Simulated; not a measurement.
[3.6]paracyclophane, `c1cc2ccc1CCCCCCc1ccc(cc1)CCC2`. Total charge 0; singlet. Geometry PBE-D4/def2-SVP.

Cartesian coordinates in Å:
```
C -1.2482 -1.9255 1.2651
C -0.0309 -2.5744 1.0259
C 1.1664 -2.1090 1.6034
C 1.0966 -0.9776 2.4379
C -0.1213 -0.3268 2.6766
C -1.3173 -0.7872 2.0921
C -2.6169 -0.0395 2.2872
C -2.6618 1.2891 1.5065
C -2.4023 1.1290 0.0072
C -2.5380 2.4373 -0.7780
C -2.1192 2.3432 -2.2550
C -0.6154 2.5612 -2.5228
C 0.3387 1.5307 -1.9555
C 0.4657 0.2564 -2.5486
C 1.4059 -0.6706 -2.0829
C 2.2594 -0.3675 -1.0006
C 2.0997 0.8849 -0.3802
C 1.1603 1.8163 -0.8486
C 3.3745 -1.3151 -0.6016
C 2.9711 -2.7249 -0.1288
C 2.4768 -2.8113 1.3267
H -2.1702 -2.3063 0.7965
H -0.0105 -3.4653 0.3770
H 2.0189 -0.5964 2.9060
H -0.1444 0.5599 3.3314
H -2.7777 0.1669 3.3674
H -3.4610 -0.6839 1.9604
H -1.9055 1.9879 1.9302
H -3.6500 1.7737 1.6737
H -1.3893 0.7017 -0.1427
H -3.1094 0.3785 -0.4156
H -1.9372 3.2326 -0.2793
H -3.5930 2.7849 -0.7147
H -2.4341 1.3589 -2.6690
H -2.6714 3.1063 -2.8444
H -0.4649 2.6068 -3.6236
H -0.3319 3.5631 -2.1340
H -0.1641 -0.0002 -3.4165
H 1.5041 -1.6415 -2.5960
H 2.7412 1.1461 0.4768
H 1.0784 2.7986 -0.3554
H 4.0410 -1.4330 -1.4847
H 3.9998 -0.8337 0.1810
H 3.8535 -3.3926 -0.2298
H 2.1992 -3.1424 -0.8124
H 2.3730 -3.8863 1.5928
H 3.2618 -2.4030 1.9990
```

B3LYP takes the VWN-RPA correlation. Single mean-field runs in def2-SVP, def2-TZVP are fitted with def2-universal-jkfit. The restricted singlet is unstable towards broken spin symmetry in Hartree–Fock (as tested in another run); at HF/6-31G this wasn't settled.

(1) Estimate the orbital energies around the gap (eV) with HF/6-31G, BLYP-D4/def2-TZVP, B3LYP-D4/6-31G, PBE0-D4/def2-SVP, ωB97M-V/def2-TZVP.

Answers

(1) 
```json
{"orbital": "HOMO−13", "HF/6-31G": "-12.96", "BLYP-D4/def2-TZVP": "-8.02", "B3LYP-D4/6-31G": "-9.17", "PBE0-D4/def2-SVP": "-9.55", "ωB97M-V/def2-TZVP": "-11.89"}
{"orbital": "HOMO−12", "HF/6-31G": "-12.80", "BLYP-D4/def2-TZVP": "-7.92", "B3LYP-D4/6-31G": "-9.05", "PBE0-D4/def2-SVP": "-9.45", "ωB97M-V/def2-TZVP": "-11.81"}
{"orbital": "HOMO−11", "HF/6-31G": "-12.64", "BLYP-D4/def2-TZVP": "-7.78", "B3LYP-D4/6-31G": "-8.91", "PBE0-D4/def2-SVP": "-9.26", "ωB97M-V/def2-TZVP": "-11.61"}
{"orbital": "HOMO−10", "HF/6-31G": "-12.59", "BLYP-D4/def2-TZVP": "-7.70", "B3LYP-D4/6-31G": "-8.84", "PBE0-D4/def2-SVP": "-9.20", "ωB97M-V/def2-TZVP": "-11.53"}
{"orbital": "HOMO−9", "HF/6-31G": "-12.34", "BLYP-D4/def2-TZVP": "-7.65", "B3LYP-D4/6-31G": "-8.72", "PBE0-D4/def2-SVP": "-9.13", "ωB97M-V/def2-TZVP": "-11.50"}
{"orbital": "HOMO−8", "HF/6-31G": "-12.24", "BLYP-D4/def2-TZVP": "-7.52", "B3LYP-D4/6-31G": "-8.63", "PBE0-D4/def2-SVP": "-8.98", "ωB97M-V/def2-TZVP": "-11.31"}
{"orbital": "HOMO−7", "HF/6-31G": "-12.16", "BLYP-D4/def2-TZVP": "-7.47", "B3LYP-D4/6-31G": "-8.54", "PBE0-D4/def2-SVP": "-8.90", "ωB97M-V/def2-TZVP": "-11.25"}
{"orbital": "HOMO−6", "HF/6-31G": "-12.04", "BLYP-D4/def2-TZVP": "-7.38", "B3LYP-D4/6-31G": "-8.46", "PBE0-D4/def2-SVP": "-8.85", "ωB97M-V/def2-TZVP": "-11.14"}
{"orbital": "HOMO−5", "HF/6-31G": "-11.81", "BLYP-D4/def2-TZVP": "-7.27", "B3LYP-D4/6-31G": "-8.30", "PBE0-D4/def2-SVP": "-8.70", "ωB97M-V/def2-TZVP": "-11.02"}
{"orbital": "HOMO−4", "HF/6-31G": "-11.70", "BLYP-D4/def2-TZVP": "-7.14", "B3LYP-D4/6-31G": "-8.18", "PBE0-D4/def2-SVP": "-8.56", "ωB97M-V/def2-TZVP": "-10.87"}
{"orbital": "HOMO−3", "HF/6-31G": "-9.04", "BLYP-D4/def2-TZVP": "-5.98", "B3LYP-D4/6-31G": "-6.68", "PBE0-D4/def2-SVP": "-7.14", "ωB97M-V/def2-TZVP": "-9.34"}
{"orbital": "HOMO−2", "HF/6-31G": "-8.60", "BLYP-D4/def2-TZVP": "-5.67", "B3LYP-D4/6-31G": "-6.36", "PBE0-D4/def2-SVP": "-6.81", "ωB97M-V/def2-TZVP": "-8.92"}
{"orbital": "HOMO−1", "HF/6-31G": "-8.48", "BLYP-D4/def2-TZVP": "-5.55", "B3LYP-D4/6-31G": "-6.24", "PBE0-D4/def2-SVP": "-6.68", "ωB97M-V/def2-TZVP": "-8.78"}
{"orbital": "HOMO", "HF/6-31G": "-7.93", "BLYP-D4/def2-TZVP": "-5.19", "B3LYP-D4/6-31G": "-5.84", "PBE0-D4/def2-SVP": "-6.27", "ωB97M-V/def2-TZVP": "-8.29"}
{"orbital": "LUMO", "HF/6-31G": "3.67", "BLYP-D4/def2-TZVP": "-1.08", "B3LYP-D4/6-31G": "-0.01", "PBE0-D4/def2-SVP": "-0.23", "ωB97M-V/def2-TZVP": "1.49"}
{"orbital": "LUMO+1", "HF/6-31G": "3.80", "BLYP-D4/def2-TZVP": "-0.99", "B3LYP-D4/6-31G": "0.08", "PBE0-D4/def2-SVP": "-0.14", "ωB97M-V/def2-TZVP": "1.60"}
{"orbital": "LUMO+2", "HF/6-31G": "4.27", "BLYP-D4/def2-TZVP": "-0.68", "B3LYP-D4/6-31G": "0.40", "PBE0-D4/def2-SVP": "0.20", "ωB97M-V/def2-TZVP": "2.05"}
{"orbital": "LUMO+3", "HF/6-31G": "4.44", "BLYP-D4/def2-TZVP": "-0.56", "B3LYP-D4/6-31G": "0.53", "PBE0-D4/def2-SVP": "0.33", "ωB97M-V/def2-TZVP": "2.19"}
{"orbital": "LUMO+4", "HF/6-31G": "6.10", "BLYP-D4/def2-TZVP": "0.39", "B3LYP-D4/6-31G": "2.35", "PBE0-D4/def2-SVP": "1.72", "ωB97M-V/def2-TZVP": "2.50"}
{"orbital": "LUMO+5", "HF/6-31G": "6.26", "BLYP-D4/def2-TZVP": "0.52", "B3LYP-D4/6-31G": "2.49", "PBE0-D4/def2-SVP": "1.89", "ωB97M-V/def2-TZVP": "2.66"}
```

Timing: 5 timed runs behind this (inputs of 47 atoms) took 4 to 20 s of wall time each (median 7 s), on one NVIDIA H100 GPU, with 2 threads of AMD EPYC 7R13. Of these: B3LYP-D4/6-31G single point, 5 s; PBE0-D4/def2-SVP single point, 7 s; BLYP-D4/def2-TZVP single point, 9.5 s; wB97M-V/def2-TZVP single point, 20 s. Launch command: `dft run in.yaml --threads 2 --pin off --events-out ev --progress --plain --max-ram 32768MiB --backend cuda --devices 0, --max-vram 18GiB`. The times give a sense of scale, and aren't a controlled comparison. The hosts and some GPUs were shared, so the times are rough. The program was a development build.
